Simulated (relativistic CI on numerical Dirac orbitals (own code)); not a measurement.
# Electric-dipole transitions in Fm18+

These numbers are calculated, not measured: Dirac-Coulomb-Breit CI, orbitals from a KLI potential per configuration, model QED (radiative potential, 1s self-energy scaled to tabulated hydrogen-like ionisation energies), unscaled Slater integrals (own radial code, finite nucleus).

CI space (outside the closed core [Xe] 4f14): 5d10 5f2 6s2, 5d10 5f 6s2 6p, 5d10 5f4, 5d10 5f3 6s, 5d10 5f2 6s 6p, 5d10 5f 6s 6p2, 5d10 5f3 6p, 5d10 5f2 6s 6d, 5d10 5f 6s2 5g, 5d10 6s2 6p 6d, 5d10 5f 6s2 6d, 5d9 5f3 6s2, 5d10 5f2 6s 6f, 5d10 5f3 6d, 5d10 6s2 6p 7s, 5d10 6s2 5g 6p, 5d10 5f 6s2 7s, 5d10 5f2 6p 6d, 5d10 5f2 6s 6g, 5d10 5f3 7s, 5d10 5f3 5g, 5d10 5f 6s2 6f, 5d10 5f 6s 6p 6f, 5d10 5f 6s2 7p, 5d10 6s2 6p2, 5d10 6s 6p3, 5d10 6s 6p2 6d, 5d10 5f2 6p2, 5d10 5f 6p3, 5d10 5f 5g 6p2, 5d10 5f 6p2 6d, 5d10 6s2 6d2, 5d10 6s 6p 6d2, 5d10 6s 6d3, 5d10 5f2 6d2, 5d10 5f 6p 6d2, 5d10 5f 5g 6d2, 5d10 5f 6d3, 5d10 5f 6s 6p 6d, 5d10 6s 5g 6p 6d, 5d10 6s2 5g2, 5d10 6s 5g2 6p, 5d10 6s 5g2 6d, 5d10 6s2 6p 6f, 5d10 6s 6p2 6f, 5d10 6s 6p 6d 6f, 5d10 6s2 6f2, 5d10 6s 6p 6f2, 5d10 6s 6d 6f2, 5d10 5f 6s 6p 7s, 5d10 6s 6p2 7s, 5d10 5f 6p2 7s, 5d10 5f 6p 6d 7s, 5d10 6s 5g 6p 7s, 5d10 6s 6p 6d 7s, 5d10 5f 6s 5g 6p, 5d10 6s 5g 6p2, 5d10 5f 5g 6p 6d. Double excitations out of closed p, d and f shells are left out; levels of such configurations are missing from the list, as are those of other unlisted configurations, and high levels can miss mixing partners. Some configurations lack a partner that the ground configuration has and come out too high, among them 5d9 5f3 6s2, 5d10 5f 6s2 6f, 5d10 5f 6s2 7p, 5d10 5f 6s2 7s, 5d10 5f2 6s 6f.

| λ vac (Å) | Lower | Upper | A (s⁻¹) | log gf | S velocity/length |
| --- | --- | --- | --- | --- | --- |
| 184.57 | 5d10 5f2 6s2 3H_4 [1] | 5d10 5f2 6s 6p 3G°_3 [374] | 2.92e+10 | 0.02 | 0.87 |
| 188.06 | 5d10 5f2 6s2 3F_2 [2] | 5d10 5f2 6s 6p 3G°_3 [374] | 5.11e+10 | 0.28 | 0.70 |
| 188.95 | 5d10 5f2 6s2 3H_4 [1] | 5d10 5f2 6s 6p 5D°_4 [342] | 1.48e+10 | -0.15 | 0.71 |
| 189.23 | 5d10 5f2 6s2 3H_4 [1] | 5d10 5f2 6s 6p 3G°_3 [338] | 2.37e+10 | -0.05 | 0.78 |
| 189.98 | 5d10 5f2 6s2 3F_2 [2] | 5d10 5f2 6s 6p 3D°_1 [358] | 5.06e+10 | -0.09 | 0.74 |
| 190.28 | 5d10 5f2 6s2 3F_3 [5] | 5d10 5f2 6s 6p 3G°_4 [400] | 5.30e+10 | 0.41 | 0.67 |
| 190.32 | 5d10 5f2 6s2 3H_5 [3] | 5d10 5f2 6s 6p 3I°_6 [386] | 8.85e+10 | 0.80 | 0.64 |
| 190.38 | 5d10 5f2 6s2 1G_4 [4] | 5d10 5f2 6s 6p 1F°_3 [396] | 3.16e+10 | 0.08 | 0.78 |
| 190.39 | 5d10 5f2 6s2 3H_4 [1] | 5d10 5f2 6s 6p 3H°_4 [332] | 2.56e+10 | 0.10 | 0.70 |
| 190.42 | 5d10 5f2 6s2 3H_4 [1] | 5d10 5f2 6s 6p 3I°_5 [331] | 8.61e+10 | 0.71 | 0.65 |
| 190.45 | 5d10 5f2 6s2 3F_2 [2] | 5d10 5f2 6s 6p 3F°_2 [354] | 6.95e+10 | 0.28 | 0.75 |
| 191.19 | 5d10 5f2 6s2 3H_5 [3] | 5d10 5f2 6s 6p 3H°_5 [384] | 5.81e+10 | 0.54 | 0.71 |
| 191.39 | 5d10 5f2 6s2 1G_4 [4] | 5d10 5f2 6s 6p 1G°_4 [391] | 3.97e+10 | 0.29 | 0.73 |
| 191.94 | 5d10 5f2 6s2 1G_4 [4] | 5d10 5f2 6s 6p 3G°_5 [388] | 6.32e+10 | 0.58 | 0.66 |
| 192.89 | 5d10 5f2 6s2 3F_2 [2] | 5d10 5f2 6s 6p 3G°_3 [338] | 1.74e+10 | -0.17 | 0.65 |
| 194.82 | 5d10 5f2 6s2 3H_5 [3] | 5d10 5f2 6s 6p 3G°_4 [357] | 2.12e+10 | 0.04 | 0.86 |
| 194.83 | 5d10 5f2 6s2 3H_4 [1] | 5d10 5f2 6s 6p 5F°_4 [307] | 3.46e+10 | 0.25 | 0.71 |
| 195.30 | 5d10 5f2 6s2 3H_4 [1] | 5d10 5f2 6s 6p 5G°_3 [304] | 1.49e+10 | -0.22 | 0.83 |
| 195.65 | 5d10 5f2 6s2 3H_5 [3] | 5d10 5f2 6s 6p 3G°_5 [351] | 1.82e+10 | 0.06 | 0.70 |
| 387.92 | 5d10 5f3 6s 5I°_4 [19] | 5d10 5f3 6p 5K_5 [178] | 7.67e+09 | 0.28 | 0.96 |

Terms are leading LS components. Brackets give the number of a level in order of energy, since labels repeat. The list gives strong lines, with weight on those to low levels, among the lowest 400 of 11228 levels, so that lines to higher ones, which can be the strongest, are missing. Levels whose partners in the same complex of configurations lie outside the list can be far off, and so can their lines. Rates are taken at the computed energies, electric ones in the length gauge. A velocity-to-length ratio far from 1 marks an uncertain rate.

At this charge transitions that keep the count of f electrons are usually good to a few per cent. Terms inside the open d or f shell come out 10 to 20 % too wide with unscaled integrals. Levels that differ in their count of f electrons can be misplaced by several ten thousand cm⁻¹, since the correlation energy of f electrons is missing or only estimated; rates across such gaps can be off by orders of magnitude.

LS names give the leading component of a level, which can be under half, so a name can repeat, a term be missing and a line seem to break the LS rules.

Cost: the calculation behind this took 19 s of wall time on one thread of Arm Neoverse V1. The host was shared, so the time is rough.
